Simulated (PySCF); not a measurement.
Species: C4H5N3Si.
Bonds: C1–C2 (triple), C2–C3, C3–N4 (aromatic), N4–N5 (aromatic), N5–N6 (aromatic), N6–C7 (aromatic), C7–Si8, C3–C7 (aromatic). Hydrogens: H9 on C1; H10 on N5; H11, H12, H13 on Si8.

A PySCF run (density fitting, gas phase, GFN2-xTB geometry) gave HOMO -6.50 eV, LUMO -1.72 eV, dipole 0.30 D and E = -615.946 Eh.

Question: Which of these levels was it?
A. CAM-B3LYP/6-31G
B. B97-D/def2-SVPD
C. KT2/pcSseg-0
D. PBE0/pcSseg-1
E. PBE0/def2-SVPD

Answer: C. It is KT2/pcSseg-0. All candidates on this geometry:

| level and settings | kind | basis functions | SCF cycles | E (Eh) | HOMO (eV) | LUMO (eV) | dipole (D) |
| --- | --- | --- | --- | --- | --- | --- | --- |
| B97-D/def2-SVPD | GGA | 204 | 17 | -608.5232 | -6.31 | -1.79 | 0.34 |
| KT2/pcSseg-0, energy threshold 1e-11 Eh | GGA | 86 | 14 | -615.9459 | -6.50 | -1.72 | 0.30 |
| PBE0/def2-SVPD | global hybrid | 204 | 14 | -608.2739 | -7.44 | -0.93 | 0.32 |
| PBE0/pcSseg-1 | global hybrid | 168 | 14 | -608.5333 | -7.43 | -0.84 | 0.32 |
| CAM-B3LYP/6-31G | range-separated hybrid | 86 | 14 | -608.7394 | -8.50 | 0.66 | 0.12 |

The nearest other candidate, by the summed differences of HOMO and LUMO, is B97-D/def2-SVPD: its HOMO differs by +0.19 eV and its LUMO by -0.07 eV. B97-D ran without the empirical dispersion term, which would shift the total energy alone. Cycle counts include a coarse-grid stage where the run had one. KT2 was designed for NMR shieldings or shifts; total energies of different functionals aren't comparable.

Wall-clock times with 13 atoms in the input: KT2/pcSseg-0 NMR shielding, 11 s; CAM-B3LYP/6-31G NMR shielding, 12 s; TDDFT PBE0/def2-SVPD, 40 s; B97-D/def2-SVPD indirect spin-spin coupling, 41 s; PBE0/pcSseg-1 NMR shielding, 83 s. They ran on one thread of Arm Neoverse V1 or Intel Xeon Platinum 8559C (where recorded). This isn't a like-for-like benchmark. Some hosts were shared, so the times are rough.
